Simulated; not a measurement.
All-electron atom: Fr3+ in [Hg] 6p3 6f1 (not the ground configuration). All-electron calculation, Dirac Kohn-Sham, LDA (Slater exchange, Perdew-Wang correlation), spin-unpolarised, spherical densities, point nucleus; open shells fill j = l - 1/2 first. Program: a radial shooting solver on a logarithmic mesh with Libxc functionals.

X-ray form factor f0, the Fourier transform of the density (f0(0) = 84):

| sin(theta)/lambda (1/angstrom) | f0 (electrons) |
|---|---|
| 0.05 | 82.754 |
| 0.1 | 80.035 |
| 0.15 | 76.770 |
| 0.2 | 73.050 |
| 0.25 | 69.118 |
| 0.3 | 65.270 |
| 0.4 | 58.298 |
| 0.5 | 52.338 |
| 0.6 | 47.236 |
| 0.8 | 39.091 |
| 1 | 32.899 |
| 1.25 | 26.818 |
| 1.5 | 22.133 |
| 2 | 16.401 |

Time and hardware: the run behind this took 0.19 s (wall time) on one thread (processor not recorded).
